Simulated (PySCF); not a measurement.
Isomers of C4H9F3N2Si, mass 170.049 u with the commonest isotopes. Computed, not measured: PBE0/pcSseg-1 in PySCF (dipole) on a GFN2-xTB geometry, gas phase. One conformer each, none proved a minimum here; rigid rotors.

Question: Order these by rotational constant A, smallest first.
A. `[CH3:1]/[C:2](=[CH:3]\[C:4]([F:5])([F:6])[F:7])[SiH:8]([NH2:9])[NH2:10]` with C1–C2–Si8–N9 -141°, C2–Si8–N9–H 50° and -173°, C2–Si8–N10–H 73° and -65°
B. `[CH2:1]=[C:2]([CH3:3])[Si:4]([NH2:5])([NH2:6])[C:7]([F:8])([F:9])[F:10]` with C1–C2–Si4–N5 -32°, C2–Si4–N5–H -179° and -35°, C2–Si4–N6–H 81° and -64°
C. `[H]/[N:1]=[CH:2]/[C@@H:3]([NH:4][SiH3:5])[C:6]([F:7])([F:8])[CH2:9][F:10]` with N1–C2–C3–N4 -19°, C2–C3–N4–Si5 -170°, C2–C3–C6–F7 49°, C3–C6–C9–F10 178°
D. `[F:1][CH2:2][C@@H:3]1[CH2:4][NH:5][Si@H:6]([CH:7]([F:8])[F:9])[NH:10]1` with F1–C2–C3–C4 178°, N5–Si6–C7–F8 -163°, C2–C3–C4–N5 -87°, C3–C4–N5–Si6 -37°, C4–N5–Si6–C7 145°, N5–Si6–N10–C3 -3°
E. `[NH2:1][SiH2:2][NH:3][CH2:4]/[CH:5]=[CH:6]\[C:7]([F:8])([F:9])[F:10]` with H–N1–Si2–N3 -51° and 174°, N1–Si2–N3–C4 -47°, Si2–N3–C4–C5 -80°, N3–C4–C5–C6 -117°

Answer: C (1243 MHz), B (1439 MHz), D (1815 MHz), A (1978 MHz), E (3107 MHz).

Question: Order these by radius of gyration √(Σ m r²/M), largest first.
A. `[CH3:1]/[C:2](=[CH:3]\[C:4]([F:5])([F:6])[F:7])[SiH:8]([NH2:9])[NH2:10]` with C1–C2–Si8–N9 -141°, C2–Si8–N9–H 50° and -173°, C2–Si8–N10–H 73° and -65°
B. `[NH2:1][SiH2:2][NH:3][CH2:4]/[CH:5]=[CH:6]\[C:7]([F:8])([F:9])[F:10]` with H–N1–Si2–N3 -51° and 174°, N1–Si2–N3–C4 -47°, Si2–N3–C4–C5 -80°, N3–C4–C5–C6 -117°
C. `[H]/[N:1]=[CH:2]/[C@@H:3]([NH:4][SiH3:5])[C:6]([F:7])([F:8])[CH2:9][F:10]` with N1–C2–C3–N4 -19°, C2–C3–N4–Si5 -170°, C2–C3–C6–F7 49°, C3–C6–C9–F10 178°
D. `[F:1][CH2:2][C@@H:3]1[CH2:4][NH:5][Si@H:6]([CH:7]([F:8])[F:9])[NH:10]1` with F1–C2–C3–C4 178°, N5–Si6–C7–F8 -163°, C2–C3–C4–N5 -87°, C3–C4–N5–Si6 -37°, C4–N5–Si6–C7 145°, N5–Si6–N10–C3 -3°
E. `[CH2:1]=[C:2]([CH3:3])[Si:4]([NH2:5])([NH2:6])[C:7]([F:8])([F:9])[F:10]` with C1–C2–Si4–N5 -32°, C2–Si4–N5–H -179° and -35°, C2–Si4–N6–H 81° and -64°

Answer: B (2.748 Å), A (2.483 Å), D (2.382 Å), C (2.219 Å), E (2.137 Å).

Question: Order these by dipole moment, smallest first.
A. `[F:1][CH2:2][C@@H:3]1[CH2:4][NH:5][Si@H:6]([CH:7]([F:8])[F:9])[NH:10]1` with F1–C2–C3–C4 178°, N5–Si6–C7–F8 -163°, C2–C3–C4–N5 -87°, C3–C4–N5–Si6 -37°, C4–N5–Si6–C7 145°, N5–Si6–N10–C3 -3°
B. `[H]/[N:1]=[CH:2]/[C@@H:3]([NH:4][SiH3:5])[C:6]([F:7])([F:8])[CH2:9][F:10]` with N1–C2–C3–N4 -19°, C2–C3–N4–Si5 -170°, C2–C3–C6–F7 49°, C3–C6–C9–F10 178°
C. `[NH2:1][SiH2:2][NH:3][CH2:4]/[CH:5]=[CH:6]\[C:7]([F:8])([F:9])[F:10]` with H–N1–Si2–N3 -51° and 174°, N1–Si2–N3–C4 -47°, Si2–N3–C4–C5 -80°, N3–C4–C5–C6 -117°
D. `[CH2:1]=[C:2]([CH3:3])[Si:4]([NH2:5])([NH2:6])[C:7]([F:8])([F:9])[F:10]` with C1–C2–Si4–N5 -32°, C2–Si4–N5–H -179° and -35°, C2–Si4–N6–H 81° and -64°

Answer: D (2.74 D), C (2.97 D), B (3.22 D), A (3.60 D).

| SMILES | point group | Ia (u·Å²) | Ib (u·Å²) | Ic (u·Å²) | κ | μa (D) | μb (D) | μc (D) |
| --- | --- | --- | --- | --- | --- | --- | --- | --- |
| [H]/N=C/[C@@H](N[SiH3])C(F)(F)CF | C1 | 406.61 | 543.35 | 724.68 | -0.15 | 1.04 | 3.04 | 0.18 |
| C=C(C)[Si](N)(N)C(F)(F)F | C1 | 351.18 | 544.95 | 657.39 | -0.53 | 2.42 | 1.18 | 0.48 |
| FC[C@@H]1CN[Si@H](C(F)F)N1 | C1 | 278.50 | 748.51 | 902.34 | -0.82 | 2.27 | 2.62 | 0.98 |
| N[SiH2]NC/C=C\C(F)(F)F | C1 | 162.65 | 1196.29 | 1208.75 | -1.00 | 2.83 | 0.31 | 0.87 |
| C/C(=C\C(F)(F)F)[SiH](N)N | C1 | 255.46 | 895.28 | 945.93 | -0.96 | 3.01 | 0.07 | 0.18 |

Timing: 5 timed runs behind this (PBE0/pcSseg-1 NMR shielding; inputs of 19 atoms) took 44 to 84 s of wall time each (median 81 s), on one thread of various Arm Neoverse and Intel Xeon processors. The hosts were shared with other jobs, which can slow a run.
